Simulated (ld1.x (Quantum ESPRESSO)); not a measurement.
# Scattering properties, ultrasoft potential for europium

```json
{"Element": "europium (Eu)", "Generator": "ld1.x (Quantum ESPRESSO) 7.5", "Type": "ultrasoft", "Functional": "PBE", "Relativity": "scalar-relativistic", "Frozen core": "[Kr] 4d10", "Valence charge": "17", "Reference configuration": "4f6.5 5s2 5p6 5d0.5 6s2 6p0", "Partial waves": "5s (bound): rcut 2.05, rcutus 2.80 bohr; 6s (bound): rcut 2.05, rcutus 2.80 bohr; 5p (bound): rcut 2.80, rcutus 3.05 bohr; 6p (bound, empty): rcut 2.80, rcutus 3.05 bohr; 5d (bound): rcut 2.40, rcutus 3.05 bohr; 5d channel at 0.25 Ry: rcut 2.40, rcutus 3.05 bohr; 4f (bound): rcut 1.40, rcutus 1.60 bohr; 4f channel at 1.15 Ry: rcut 1.40, rcutus 1.60 bohr", "Local potential": "all-electron potential smoothed inside 1.30 bohr (lloc = -1)", "Core correction": "a·sin(br)/r model core inside 1.50 bohr", "Augmentation charge": "PSQ, inside the norm-conserving radii"}
```

The phase is arctan(r·u′/u) with u = r·R(r), unwrapped; energies in Ry, scanned from -5 to 5 Ry. A pole is an energy at which the radial function vanishes at the test radius. The pseudo phase is shifted by a multiple of π to meet the all-electron one at the reference energy, and phase errors are pseudo minus all-electron; the curves can meet again beyond the range given. Levels narrower than the energy grid can be missing from the lists of poles.

```csv
channel,radius (bohr),reference energy (Ry),"poles, all-electron","poles, pseudo",unbroken range about the reference energy with phases within 0.05 rad,phase error 1 Ry above the reference energy (rad)
s,3.28,-0.28,"-3.39, 1.58","-3.39, 2.55",below 0.9,+0.046
p,3.28,-0.09,"-1.78, 2.65","-1.77, -0.79, 0.93",-0.5 to 0.1,-0.619
d,3.28,-0.15,"0.36, 4.60","0.36, 4.46",below 2.2,-0.000
f,3.28,-0.40,"-0.38, 2.73","-0.38, 2.73",below 4.4,+0.000
```

The ghost test of this file was not conclusive. Its overlap operator is not positive definite in a basis up to 400 Ry (lowest eigenvalue s -0.15, p -0.80), so the file is unfit for use: the generalised eigenproblem breaks down once the basis is large enough, and its test numbers describe a broken file.

Phases in the d channel:

```csv
E (Ry),all-electron,pseudo
-5.00,1.433,1.433
-4.74,1.429,1.429
-4.48,1.425,1.424
-4.22,1.420,1.420
-3.96,1.415,1.415
-3.70,1.409,1.409
-3.44,1.403,1.403
-3.18,1.395,1.395
-2.92,1.387,1.387
-2.66,1.377,1.377
-2.40,1.366,1.366
-2.14,1.352,1.352
-1.88,1.335,1.335
-1.62,1.313,1.313
-1.36,1.282,1.282
-1.10,1.237,1.237
-0.84,1.159,1.159
-0.58,0.985,0.985
-0.32,0.336,0.336
-0.06,-1.078,-1.078
0.20,-1.472,-1.472
0.46,-1.612,-1.612
0.72,-1.698,-1.698
0.98,-1.773,-1.773
1.24,-1.857,-1.858
1.50,-1.978,-1.981
1.76,-2.199,-2.208
2.02,-2.708,-2.740
2.28,-3.600,-3.648
2.54,-4.141,-4.169
2.80,-4.369,-4.386
3.06,-4.485,-4.498
3.32,-4.556,-4.567
3.58,-4.604,-4.614
3.84,-4.640,-4.650
4.10,-4.668,-4.679
4.36,-4.692,-4.704
4.62,-4.714,-4.726
4.88,-4.734,-4.748
```

Cost: the calculation behind this needed 1.3 s of wall time on one thread (processor not recorded).
